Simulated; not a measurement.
`C[O][Ga]([CH3])[SH]` → `[CH3][GaH][SH]` + `C=O` at 400 K and 1 bar (β-hydride elimination).

Program: an electronic-structure code. Geometries: PBE0-D4/def2-TZVP. ΔE: electronic, gas phase. CCSD(T)/CBS is the MP2 limit (def2-TZVPP, def2-QZVPP) plus CCSD(T) − MP2 in def2-TZVPP, frozen cores. This one scheme is used for every species. For Ga outer-core shells are correlated without core-valence functions, which leaves a few kJ/mol of doubt a bond. Scalar relativity is left out up to krypton. One conformer a species, not always the lowest.

```tsv
species	CCSD(T)/CBS energy (Eh)	H − E (kJ/mol)	S (J/(mol·K))
`C[O][Ga]([CH3])[SH]`	-2477.27173	269.0	444.3
`[CH3][GaH][SH]`	-2362.81343	164.6	362.5
`C=O`	-114.39408	83.9	229.4
```

H − E and S are ideal-gas, rigid-rotor, harmonic terms from PBE0-D4/def2-TZVP, for one conformer and one mirror image of each species. 1 Eh = 2625.50 kJ/mol, R = 8.31446 J/(mol·K).

By hand: ΔE, ΔH, ΔS and ΔG.

ΔE = (-2362.81343) + (-114.39408) − (-2477.27173) = 0.06422 Eh = 168.6 kJ/mol. Δ(H − E) = 164.6 + 83.9 − 269.0 = -20.5, so ΔH = 148.1 kJ/mol. ΔS = 362.5 + 229.4 − 444.3 = 147.6 J/(mol·K). ΔG = 148.1 − 400 × (147.6)/1000 = 89.1 kJ/mol.

By hand: the equilibrium constant, and the temperature at which ΔG would vanish if ΔH and ΔS stayed fixed.

log₁₀ K = −ΔG/(RT ln 10) = -11.6. ΔG = 0 at ΔH/ΔS = 1003 K.

The number of gas molecules changes by +1, which sets the sign of ΔS. A doubt of 5 kJ/mol in ΔE shifts log₁₀ K by 0.7 here. Other conformers and mirror images would add mixing entropy, several J/(mol·K) or more a flexible species. Modes under 60 cm⁻¹, often nearly free rotors, make the harmonic entropy too high. These are equilibria of isolated gas molecules and say nothing of rates. Largest T1 diagnostic: 0.015 (customary marks: 0.02 for closed shells, 0.045 for open ones).

Wall times of runs on species here (4 to 12 atoms): PBE0-D4/def2-TZVPP single point (3 runs), 0.35 to 18 s each on 2 threads, plus one NVIDIA H100 GPU for one of the runs; PBE0-D4/def2-TZVP relaxation (3 runs), 4.1 to 37 s each on 2 threads, plus one NVIDIA H100 GPU for one of the runs; MP2/def2-QZVPP single point, 26 s on 2 threads; CCSD(T)/def2-QZVPP single point (2 runs), 7 s to 5.4 min each on 2 threads, plus one NVIDIA H100 GPU for one of the runs. The processor wasn't recorded. Some GPUs were shared, and the program was a development build.
